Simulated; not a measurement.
Reactions of `BBC[SiH3]`.

Calculated with an electronic-structure code (gas phase, PBE0-D4/def2-TZVP geometries, no zero-point term in ΔE). CCSD(T)/CBS is the MP2 limit (def2-TZVPP, def2-QZVPP) plus CCSD(T) − MP2 in def2-TZVPP, frozen cores. This one scheme is used for every species. Double bonds are as drawn, so ΔE can hold a change between cis and trans. For Br, Ge outer-core shells are correlated without core-valence functions, which leaves a few kJ/mol of doubt a bond. Scalar relativity is left out up to krypton. Each species was taken in one conformer, which may not be the lowest.

Question: Order these by ΔE at CCSD(T)/CBS, lowest first. (An estimate is asked.)
A. `BBC[SiH3]` + H₂ → `BBC` + SiH₄
B. `BBC[SiH3]` + `[OH][AlH2]` → `[AlH2][O]C[SiH3]` + `BB`
C. `BBC[SiH3]` + `C/N=[CH]\[GeH3]` → `[SiH3]/N=[CH]\[GeH3]` + `BBCC`
D. `BBC[SiH3]` + `CN[SiH2]F` → `BN(C)[SiH2]F` + `BC[SiH3]`
E. `BBC[SiH3]` + `C[SiH](O)F` → `BBO[SiH](C)F` + `C[SiH3]`
F. `BBC[SiH3]` + `CC(C)(C)[O][AlH2]` → `BB[O][AlH2]` + `CC(C)(C)C[SiH3]`
G. `BBC[SiH3]` + `B[SiH2]Br` → `BBBr` + `B[SiH2]C[SiH3]`

Answer: D (-146.2 kJ/mol), F (-124.6 kJ/mol), E (-102.8 kJ/mol), C (-23.7 kJ/mol), A (-7.3 kJ/mol), G (+20.5 kJ/mol), B (+136.3 kJ/mol).

Largest T1 diagnostic: 0.014, for `BB[O][AlH2]`.

Wall times of runs on species here: PBE0-D4/def2-TZVP vibrational analysis (17 runs), 0.15 s to 3.7 min each. They ran on 2 to 4 threads of various AMD EPYC, Arm Neoverse and Intel Xeon processors (where recorded). Some shared hosts; development build.
